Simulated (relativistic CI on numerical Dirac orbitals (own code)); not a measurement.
## Sg XXVII: q coefficients and field-shift factors

Calculated at this level of theory: Dirac-Coulomb-Breit CI, orbitals from a KLI potential per configuration, derivatives by finite differences, unscaled Slater integrals, QED left out (own radial code, finite nucleus).

Configurations in the expansion (outside the closed core [Xe] 4f14): 5d10.5f.6s, 5d10.5f2, 5d10.6s2, 5d10.5f.6p, 5d10.6s.6p, 5d10.5f.6d, 5d9.5f2.6s, 5d10.6p2. Levels of other configurations are missing.

With x = (α/α₀)² − 1 an excitation energy changes as ω = ω₀ + qx; K = 2q/ω₀ is the relative enhancement. Terms are leading LS components, so labels can repeat. The field-shift factor is F = δν/δ⟨r²⟩ for the transition from the lowest level.

Lowest level 5d10.5f2 3H_4.

| Level | ω₀ (cm⁻¹) | q (cm⁻¹) | K | F (GHz/fm²) |
| --- | --- | --- | --- | --- |
| 5d10.5f.6s 3F°_2 | 12478 | -1.042e+06 | -167 | 5690 |
| 5d10.5f2 3F_2 | 15144 | 206.4 | 0.0273 | 4.48 |
| 5d10.5f.6s 3F°_3 | 17796 | -1.038e+06 | -117 | 5670 |
| 5d10.6s2 1S_0 | 30829 | -1.819e+06 | -118 | 10300 |
| 5d10.5f2 3H_5 | 42445 | 37620 | 1.77 | 18.9 |
| 5d10.5f2 1G_4 | 50712 | 35510 | 1.4 | 21.9 |
| 5d10.5f2 3F_3 | 51496 | 36870 | 1.43 | 21.1 |
| 5d10.5f.6s 3F°_4 | 57732 | -1.005e+06 | -34.8 | 5710 |
| 5d10.5f2 3P_0 | 59233 | -238400 | -8.05 | 887 |
| 5d10.5f.6s 1F°_3 | 67961 | -997000 | -29.3 | 5660 |
| 5d10.5f2 3H_6 | 68509 | 46130 | 1.35 | 25.7 |
| 5d10.5f2 3P_2 | 73978 | 35190 | 0.951 | 24.4 |
| 5d10.5f2 3P_1 | 84695 | 35850 | 0.847 | 27.3 |
| 5d10.5f2 3F_4 | 97034 | 74560 | 1.54 | 40.5 |
| 5d10.5f2 1I_6 | 100860 | 64970 | 1.29 | 36.9 |
| 5d10.5f2 3P_2 | 122196 | 71780 | 1.17 | 45.2 |
| 5d10.5f2 1S_0 | 172199 | 30950 | 0.359 | 214 |
| 5d10.6s.6p 3P°_0 | 340505 | -2.001e+06 | -11.8 | 6840 |
| 5d10.5f.6p 3G_3 | 349464 | -944800 | -5.41 | 1130 |
| 5d10.5f.6p 3F_2 | 361315 | -931200 | -5.15 | 1120 |
| 5d10.6s.6p 3P°_1 | 370451 | -1.989e+06 | -10.7 | 6820 |
| 5d10.5f.6p 3D_3 | 399686 | -900800 | -4.51 | 1150 |
| 5d10.5f.6p 3G_4 | 405814 | -895400 | -4.41 | 1140 |

At this charge transitions that keep the count of f electrons are usually good to a few per cent. Terms inside the open d or f shell come out 10 to 20 % too wide with unscaled integrals. Levels that differ in their count of f electrons can be misplaced by several ten thousand cm⁻¹, since the correlation energy of f electrons is missing or only estimated; rates across such gaps can be off by orders of magnitude.
